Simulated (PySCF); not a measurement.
Below is a simulated gas-phase C 1s photoelectron spectrum of Si(CCH)Me3, `[Si](C)(C)(C#C)C`.

Every computed line was given a Gaussian of 0.5 eV full width at half maximum and an area set by the number of equivalent atoms; the highest printed point is 100. Computed, not measured: delta-SCF UKS SCAN, pcX-2 on the ionised atom, pcseg-1 elsewhere, spin-free X2C (PySCF).

```
binding energy (eV)  intensity
              289.2          0
              289.3          1
              289.4          4
              289.5         12
              289.6         27
              289.7         51
              289.8         79
              289.9         98
              290.0        100
              290.1         83
              290.2         57
              290.3         32
              290.4         15
              290.5          6
              290.6          2
              290.7          0
              290.8          0
```

Count the maxima, the lines and the sites behind this envelope.

The curve has 1 maximum (at 290.0 eV). Under it lie 3 lines from 3 inequivalent carbon sites. At this width some lines have no maximum of their own.

Decompose the envelope and assign each component. Bonds: Si1–C2, Si1–C5, Si1–C9, Si1–C13, C2–C3. Hydrogens: H4 on C3; H6, H7, H8 on C5; H10, H11, H12 on C9; H14, H15, H16 on C13.

```csv
position (eV),relative area,line,atoms,environment
289.88,1,C 1s,C2,carbon bonded to C and Si
289.95,3,C 1s,C5/C9/C13,carbon bonded to Si and 3 H
290.09,1,C 1s,C3,carbon bonded to C and H
```

What are the centre and the root-mean-square width of the whole band?

The area-weighted mean of the lines is 289.96 eV. Their own spread about it is 0.07 eV (rms) and each Gaussian has σ = 0.5/2.355 = 0.21 eV; the variances add, which gives 0.22 eV.

The 3 C 1s values lie within 0.21 eV of each other; Gaussian lines of 0.5 eV full width would blend them into one maximum.

Shake-up satellites, vibrational structure and lifetime widths aren't simulated. The first atom of each set that the bonding makes equivalent was ionised and stands for the set. Spin contamination (⟨S²⟩ against 0.75 for a pure doublet) is marked for C 1s of C2 (0.86), which makes this value less certain. Isolated species at its PBE0-D3(BJ)/def2-SVP geometry, gas phase.

The run took 1.8 min on Intel Xeon at 2.50 GHz, one thread, shared host, and the process peaked at 0.59 GiB of memory.
